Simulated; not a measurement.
Values are calculated unless marked as measured or tabulated.
Neutral astatine, 85 electrons, occupied as [Hg] 6p(up 2.625, down 2.375) (fractional occupations, a model configuration). Code: a radial shooting solver on a logarithmic mesh with Libxc functionals. Model: scalar-relativistic Kohn-Sham, PBE, spin-polarised, spherical densities, finite nucleus; Fermi nuclear charge, rms radius 5.5391 fm.

Normalised radial functions P(r) = r R(r), r in bohr:

| r | 5d up | 6p down |
|---|---|---|
| 0.001266 | 0.0000 | 0.0016 |
| 0.001473 | 0.0000 | 0.0021 |
| 0.001715 | 0.0001 | 0.0026 |
| 0.001997 | 0.0001 | 0.0034 |
| 0.002325 | 0.0001 | 0.0043 |
| 0.002706 | 0.0002 | 0.0055 |
| 0.003176 | 0.0003 | 0.0071 |
| 0.003697 | 0.0005 | 0.0090 |
| 0.004304 | 0.0007 | 0.0115 |
| 0.005011 | 0.0011 | 0.0145 |
| 0.005833 | 0.0016 | 0.0183 |
| 0.006791 | 0.0024 | 0.0229 |
| 0.007905 | 0.0035 | 0.0285 |
| 0.009203 | 0.0053 | 0.0353 |
| 0.01071 | 0.0078 | 0.0433 |
| 0.01247 | 0.0114 | 0.0524 |
| 0.01452 | 0.0166 | 0.0627 |
| 0.0169 | 0.0241 | 0.0737 |
| 0.01968 | 0.0345 | 0.0849 |
| 0.02291 | 0.0488 | 0.0952 |
| 0.02667 | 0.0682 | 0.1034 |
| 0.03105 | 0.0938 | 0.1076 |
| 0.03614 | 0.1266 | 0.1056 |
| 0.04208 | 0.1670 | 0.0950 |
| 0.04899 | 0.2144 | 0.0738 |
| 0.05703 | 0.2664 | 0.0413 |
| 0.06639 | 0.3183 | -0.0016 |
| 0.07791 | 0.3641 | -0.0535 |
| 0.0907 | 0.3875 | -0.1016 |
| 0.1056 | 0.3781 | -0.1376 |
| 0.1229 | 0.3231 | -0.1498 |
| 0.1431 | 0.2145 | -0.1285 |
| 0.1666 | 0.0541 | -0.0705 |
| 0.1939 | -0.1416 | 0.0163 |
| 0.2258 | -0.3401 | 0.1121 |
| 0.2628 | -0.4969 | 0.1880 |
| 0.306 | -0.5653 | 0.2144 |
| 0.3562 | -0.5110 | 0.1727 |
| 0.4147 | -0.3253 | 0.0652 |
| 0.4828 | -0.0318 | -0.0824 |
| 0.562 | 0.3176 | -0.2263 |
| 0.6543 | 0.6557 | -0.3188 |
| 0.7617 | 0.9181 | -0.3237 |
| 0.8867 | 1.0596 | -0.2292 |
| 1.032 | 1.0677 | -0.0520 |
| 1.202 | 0.9624 | 0.1692 |
| 1.399 | 0.7854 | 0.3874 |
| 1.629 | 0.5837 | 0.5624 |
| 1.911 | 0.3864 | 0.6722 |
| 2.225 | 0.2365 | 0.6979 |
| 2.59 | 0.1305 | 0.6552 |
| 3.016 | 0.0642 | 0.5628 |
| 3.511 | 0.0277 | 0.4447 |
| 4.087 | 0.0104 | 0.3236 |
| 4.758 | 0.0033 | 0.2167 |
| 5.539 | 0.0009 | 0.1328 |
| 6.448 | 0.0002 | 0.0735 |
| 7.507 | 0.0000 | 0.0361 |
| 8.739 | 0.0000 | 0.0155 |

5d up: eigenvalue -39.645 eV, 2 radial nodes at r = 0.174, 0.490 bohr, <r> = 1.12 bohr, 90 % of the charge inside 1.67 bohr. 6p down: eigenvalue -6.595 eV, 4 radial nodes at r = 0.0661, 0.189, 0.445, 1.07 bohr, <r> = 2.64 bohr, 90 % of the charge inside 3.96 bohr.

Run time: the calculation behind this took 0.39 s on one thread (processor not recorded).
